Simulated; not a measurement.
No3+, configuration [Rn] 5f13 (the NIST ground configuration).

Calculated with a radial shooting solver on a logarithmic mesh with Libxc functionals: scalar-relativistic Kohn-Sham, r2SCAN, spin-unpolarised, spherical densities, finite nucleus; meta-GGA in the generalised Kohn-Sham scheme; Fermi nuclear charge, rms radius 5.9 fm (estimated from 0.836 A^(1/3) + 0.57 fm).

Energy parts (eV):
part                       energy
total                  -994421.90
kinetic                1229003.57
electron-nucleus      -2569677.26
Hartree                 361779.83
exchange-correlation    -15528.03

Orbitals (lengths in bohr, moments of r in powers of bohr; r(max) is where P^2 peaks; r(90%) holds 90 % of the orbital's charge):
orbital  occ.  eigenvalue (eV)  r(90%)    r(max)
1s          2        -150127.1  0.0218  0.006631
2s          2        -29314.94  0.0765   0.04083
2p          6        -23338.80  0.0770   0.03612
3s          2        -7674.788   0.186    0.1165
3p          6        -6049.382   0.199    0.1220
3d         10        -4856.596   0.188    0.1005
4s          2        -2097.101   0.386    0.2584
4p          6        -1567.309   0.426    0.2812
4d         10        -1110.386   0.450    0.2838
4f         14        -655.0232   0.451    0.2425
5s          2        -509.5279   0.770    0.5249
5p          6        -339.7188   0.882    0.5889
5d         10        -181.3621    1.04    0.6540
5f         13         -36.8197    1.59    0.7787
6s          2         -95.4621    1.70     1.096
6p          6         -55.4698    2.16     1.333

The highest occupied level is 5f at -36.820 eV. Summed over all electrons, <r^2> = 46.85 bohr^2, which gives a Langevin (diamagnetic) susceptibility term of -37.1 x 10^-6 cm^3/mol. The density falls to 0.001 e/bohr^3 at r = 3.22 bohr.

The run behind this took 0.16 s of wall time on one thread (processor not recorded).
